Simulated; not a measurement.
Reaction (ligand exchange at the Si–Br bond): `BO[SiH2]Br` + CH₃SH → `BO[SiH2]SC` + HBr

Gas-phase electronic energies from the program, PBE0-D4/def2-TZVP geometries. CCSD(T)/CBS adds triple-zeta CCSD(T) − MP2 to the extrapolated MP2 energy (def2 sets, frozen cores). This one scheme is used for every species. Functionals use def2-TZVPP. For Br outer-core shells are correlated without core-valence functions, which leaves a few kJ/mol of doubt a bond. Scalar relativity is left out up to krypton. One conformer a species, not always the lowest.

`BO[SiH2]Br`:

Z-matrix (Å, degrees):
```
Si
O 1 1.647
Br 1 2.208 2 109.3
H 1 1.479 2 110.4 3 118.8
H 1 1.475 2 107.6 3 -117.4
B 2 1.353 1 130.6 3 -96.6
H 6 1.203 2 119.8 1 -1.7
H 6 1.197 2 117.9 1 178.7
```

CH₃SH:

```xyz
6

C    -0.333   -0.349   -0.096
S     0.460    0.931    0.903
H    -0.732    0.058   -1.024
H    -1.162   -0.729    0.501
H     0.349   -1.171   -0.306
H     1.417    1.259    0.022
```

`BO[SiH2]SC`:

Z-matrix (Å, degrees):
```
Si
O 1 1.660
S 1 2.108 2 112.1
H 1 1.478 2 107.6 3 117.0
H 1 1.486 2 107.5 3 -121.1
B 2 1.347 1 130.7 3 99.3
C 3 1.818 1 99.4 2 -69.4
H 6 1.205 2 120.0 1 1.7
H 6 1.198 2 118.2 1 -178.1
H 7 1.090 3 111.1 1 69.2
H 7 1.090 3 111.1 1 -53.7
H 7 1.089 3 106.7 1 -172.4
```

HBr:

Z-matrix (Å, degrees):
```
Br
H 1 1.420
```

```tsv
level	ΔE (kJ/mol)
PBE-D4	26.0
ωB97X-V	33.7
B2PLYP	36.2
PBE	30.4
MP2/def2-TZVPP	33.1
SCS-MP2/def2-TZVPP	35.7
MP2/def2-QZVPP	34.3
CCSD/CBS(def2)	37.4
```

Problem. What does CCSD(T)/CBS give? (Estimate.)

Solution. The calculation gave: +34.1 kJ/mol. The listed levels differ from it by -8.1, -0.4, 2.1, -3.7, -1.0, 1.6, 0.2, 3.3 kJ/mol.

Largest T1 diagnostic among the species: 0.012.

The D4 term adds −6.8 kJ/mol with B3LYP and −4.1 kJ/mol with PBE0; it sums over pairs of atoms, weighted by their polarisabilities, and B3LYP, whose exchange is more repulsive, gets the larger term. In def2-TZVPP, CCSD(T) changes the Hartree–Fock value by −18.0 kJ/mol (the triples alone add −3.2 kJ/mol) and MP2 changes it by −17.0 kJ/mol. From PBE to PBE0 (25 % exact exchange), in def2-TZVPP and without D4, ΔE moves by +3.8 kJ/mol.

B3LYP here is the variant with VWN-RPA as its local correlation; programs differ in this.

CCSD(T)/CBS has its own doubt, a few kJ/mol and more with outer-core shells, so smaller differences from it don't rank the levels.

Wall-clock times of runs on species here (2 to 12 atoms): PBE-D4/def2-TZVPP single point (4 runs), 0.4 to 4.7 s each on 2 to 4 threads; PBE0-D4/def2-TZVPP single point (4 runs), 0.35 to 6 s each on 2 to 4 threads; PBE0-D4/def2-TZVP vibrational analysis (3 runs), 3.5 to 89 s each on 2 to 4 threads; CCSD(T)/def2-QZVPP single point (2 runs), 6.5 to 14 s each on 2 to 4 threads; MP2/def2-QZVPP single point (2 runs), 15 to 47 s each on 4 threads; CCSD(T)/def2-TZVPP single point (4 runs), 0.89 s to 5.4 min each on 2 to 4 threads. They ran on various AMD EPYC, Arm Neoverse and Intel Xeon processors. The hosts were shared, and the program was a development build.
